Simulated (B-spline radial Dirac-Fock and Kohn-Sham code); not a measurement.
## Energy-loss ionisation edge M2 (3p1/2) of Sc

System: atomic scandium in the configuration [Ar] 3d1 4s2. These are calculated numbers from a radial B-spline solver; the model is the first Born approximation with generalised oscillator strengths from a Dirac-Hartree-Slater potential (longitudinal and transverse terms; continuum final states only, so no white lines or fine structure). The edge is taken at 38.82 eV (orbital energy of the model).

Generalised oscillator strength df/dE of the whole subshell in 10⁻³ per eV, against momentum transfer:

```csv
q (1/a₀),6 eV above,30 eV above,125 eV above,250 eV above
0.0400,5.69,3.06,2.86,1.24
0.0527,5.71,3.07,2.86,1.24
0.0695,5.74,3.09,2.86,1.24
0.0916,5.79,3.13,2.86,1.24
0.121,5.89,3.19,2.86,1.24
0.159,6.05,3.30,2.86,1.24
0.210,6.33,3.48,2.86,1.24
0.277,6.80,3.80,2.86,1.25
0.365,7.56,4.34,2.87,1.25
0.481,8.73,5.23,2.89,1.25
0.634,10.4,6.64,2.92,1.26
0.836,12.2,8.68,3.02,1.27
1.10,13.1,11.0,3.27,1.29
1.45,11.6,12.3,3.99,1.34
1.91,7.55,10.3,5.87,1.49
2.52,3.55,5.55,8.84,2.14
3.33,1.36,2.04,7.52,4.68
4.39,0.381,0.585,2.54,5.97
5.78,0.0603,0.102,0.448,1.67
7.62,0.00577,0.0102,0.0427,0.168
10.0,0.000963,0.00155,0.00430,0.0105
13.2,0.000318,0.000502,0.00126,0.00234
17.5,8.29e-05,0.000131,0.000336,0.000641
23.0,1.46e-05,2.28e-05,5.83e-05,0.000111
30.3,1.79e-06,2.78e-06,6.99e-06,1.30e-05
40.0,1.61e-07,2.50e-07,6.18e-07,1.13e-06
```

As q goes to zero the values tend to the optical oscillator strength. At 250 eV above the edge the largest value on this grid is at q = 4.39 per a₀; a free electron at rest would take up the loss of 289 eV at q = 4.61 per a₀, where the Bethe ridge forms once the loss is well above the edge energy.
